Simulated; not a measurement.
The same substitution along the group F, Br, I.

Calculated with an electronic-structure code (gas phase, PBE0-D4/def2-TZVP geometries, no zero-point term in ΔE). CCSD(T)/CBS adds triple-zeta CCSD(T) − MP2 to the extrapolated MP2 energy (def2 sets, frozen cores). This one scheme is used for every species. DFT in def2-TZVPP. B3LYP here is the variant with VWN-RPA as its local correlation; programs differ in this. Elements past krypton have def2 core potentials. For Br, I outer-core shells are correlated without core-valence functions, which leaves a few kJ/mol of doubt a bond. Scalar relativity is left out up to krypton. One conformer a species, not always the lowest.

```tsv
reaction	ωB97M-V (kcal/mol)	ωB97X-V (kcal/mol)	B3LYP-D4 (kcal/mol)	CCSD(T)/CBS(def2) (kcal/mol)
`C=C(N)CF` + `BO` → `BOC(=C)N` + `CF`	11.5	11.1	9.8	11.9
`C=C(N)CBr` + `BO` → `BOC(=C)N` + `CBr`	9.9	9.4	9.2	11.6
`C=C(N)CI` + `BO` → `BOC(=C)N` + `CI`	9.5	8.9	9.3	11.5
```

Largest T1 diagnostic: 0.014, for `BOC(=C)N`.

Wall-clock times of runs on species here: CCSD(T)/def2-TZVPP single point (8 runs), 1.5 s to 3.8 min each. They ran on 2 to 4 threads of various Arm Neoverse and Intel Xeon processors (where recorded). Some shared hosts; development build.
